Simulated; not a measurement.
Consider the silylene formation by 1,1-elimination: `CCC[SiH2]S` → `CCCS` + `[SiH2]`.

Isolated molecules relaxed with PBE0-D4/def2-TZVP; ΔE leaves out vibrations. CCSD(T)/CBS adds triple-zeta CCSD(T) − MP2 to the extrapolated MP2 energy (def2 sets, frozen cores). This one scheme is used for every species. DFT in def2-TZVPP. One conformer a species, not always the lowest.

(1) Is it downhill or uphill in electronic energy at CCSD(T)/CBS, and by how much? (Estimate.)

(2) What do these levels give: PBE0-D4, HF/def2-TZVPP, MP2/def2-TZVPP, SCS-MP2/def2-TZVPP, MP2/CBS(def2), CCSD/CBS(def2)? (Best estimate.)

Largest T1 diagnostic among the species: 0.014.

Answers

(1) Computed: Uphill: ΔE = +338.3 kJ/mol.

(2) Computed: PBE0-D4 350.8, HF/def2-TZVPP 315.8, MP2/def2-TZVPP 353.3, SCS-MP2/def2-TZVPP 337.2, MP2/CBS(def2) 361.9, CCSD/CBS(def2) 334.0 kJ/mol.

In def2-TZVPP, CCSD(T) changes the Hartree–Fock value by +13.9 kJ/mol (the triples alone add +4.3 kJ/mol) and MP2 changes it by +37.4 kJ/mol. The D4 term adds +13.3 kJ/mol with B3LYP and +7.6 kJ/mol with PBE0; it sums over pairs of atoms, weighted by their polarisabilities, and B3LYP, whose exchange is more repulsive, gets the larger term.

B3LYP here is the variant with VWN-RPA as its local correlation; programs differ in this.

Wall times of runs on species here (3 to 15 atoms): PBE0-D4/def2-TZVP vibrational analysis, 0.9 s on 2 threads; PBE0-D4/def2-TZVP relaxation (3 runs), 1.3 to 14 s each on 2 to 4 threads, plus one NVIDIA H100 GPU for one of the runs. They ran on AMD EPYC 7R13 or Intel Xeon Platinum 8488C (where recorded). Some hosts and some GPUs were shared, and the program was a development build.
